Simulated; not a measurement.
Question: Charge is removed step by step from the 6p level of Sg, starting from [Rn] 5f14 6d4 7s2. Method: scalar-relativistic Kohn-Sham, r2SCAN, spin-unpolarised, spherical densities, finite nucleus; meta-GGA in the generalised Kohn-Sham scheme; Fermi nuclear charge, rms radius 5.97 fm (estimated from 0.836 A^(1/3) + 0.57 fm); computed with a radial shooting solver on a logarithmic mesh with Libxc functionals. At the starting occupation the eigenvalue is -41.445 eV. Estimate the energy to remove one whole electron from this level, the eigenvalue at the end, and how far E(n) bends from a straight line.

Answer: Delta-SCF 46.719 eV; final eigenvalue -52.482 eV; the deviation from the straight line is -1.382 eV at 0.5 electron removed, the largest on the grid computed. Slater's transition state (half an electron removed) gives 46.715 eV. Integrating minus the eigenvalue over the occupation (Janak's theorem) gives 46.797 eV. In this scalar-relativistic scheme the density is built from large components alone, so the theorem holds only approximately. The mean slope of the eigenvalue, de/dn, is 11.0 eV per electron.

Time and hardware: 9 timed runs behind this took 0.22 to 0.23 s of wall time each (median 0.22 s), on one thread (processor not recorded).
